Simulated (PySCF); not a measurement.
C₆H₁₂O₂.
Cartesian coordinates in Å at the GFN2-xTB level; atoms count from 1:
```xyz
20
C6H12O2 angstrom
C     -2.196   -1.232   -0.112
C     -1.689    0.038   -0.785
C     -0.580    0.689    0.023
C      0.124    1.903   -0.598
O      1.378    1.215   -0.617
C      0.809    0.037   -0.042
O      1.310   -0.288    1.205
C      2.653   -0.728    1.172
H     -2.967   -1.704   -0.717
H     -2.615   -1.002    0.864
H     -1.381   -1.939    0.026
H     -2.510    0.751   -0.891
H     -1.317   -0.195   -1.785
H     -0.887    0.845    1.057
H      0.165    2.803    0.019
H     -0.200    2.159   -1.611
H      0.918   -0.813   -0.739
H      2.941   -0.907    2.205
H      3.298    0.034    0.727
H      2.741   -1.656    0.595
```

Computed, not measured: TDDFT PBE0/def2-SVPD, vertical, gas phase, core orbitals frozen in the response (PySCF).

Frontier orbitals with the atoms that hold most of them (Löwdin shares over 4%, at most four atoms; ? is withheld):

| orbital | ε (eV) | atoms |
| --- | --- | --- |
| HOMO-3 | -9.13 | C3 19%, C4 19%, C2 10%, C1 9% |
| HOMO-2 | -8.61 | O5 31%, C3 16%, C6 13%, O7 10% |
| HOMO-1 | -7.86 | O7 52%, C8 10%, O5 10%, C6 6% |
| HOMO | -7.58 | ? |
| LUMO | 0.80 | ? |
| LUMO+1 | 1.01 | C8 18%, O5 11%, H12 7%, H20 7% |
| LUMO+2 | 1.21 | C4 17%, H16 13%, O5 12%, H15 10% |

(1) Which atoms hold the HOMO, and with what shares?

(2) Give the leading atoms of the LUMO.

(3) The HOMO–LUMO gap is 8.38 eV. Where does the response calculation put the lowest singlet, and from which orbitals?

Results:

(1) O5 (bonded to 2 C) 55%; C4 (bonded to C, O and 2 H) 11%; O7 (bonded to 2 C) 8%; C6 (bonded to C, 2 O and H) 6%. By element: oxygen 63%, carbon 17% or more.

(2) C1 (bonded to C and 3 H) 17%; C2 (bonded to 2 C and 2 H) 11%; H17 (bonded to C) 7%; H9 (bonded to C) 6%. By element: carbon 29% or more, hydrogen 13% or more.

(3) S1 is at 7.32 eV (f = 0.0069), 1.06 eV below the gap, made of HOMO→LUMO+1 (38%), HOMO→LUMO (37%), HOMO→LUMO+2 (17%). Its leading pair isn't HOMO and LUMO; the energies of that pair differ by 8.59 eV. 

Next come S2 at 7.44 eV (f 0.013), HOMO→LUMO (46%), HOMO→LUMO+1 (44%); S3 at 7.57 eV (f 0.018), HOMO-1→LUMO (60%), HOMO-1→LUMO+1 (35%); S4 at 7.68 eV (f 0.0040), HOMO→LUMO+2 (70%), HOMO→LUMO (13%); S5 at 7.83 eV (f 0.0014), HOMO-1→LUMO+1 (60%), HOMO-1→LUMO (32%).

One conformer stands for the species.

Without π bonds the low states may be Rydberg-like; a valence basis with one diffuse set may place them up to an eV too high.

Run time: the TDDFT PBE0/def2-SVPD run behind this (20 atoms in its input) took 59 s of wall time on one thread of Intel Xeon Platinum 8488C, with a peak memory of 1 GiB. The host was shared, so the time is rough.
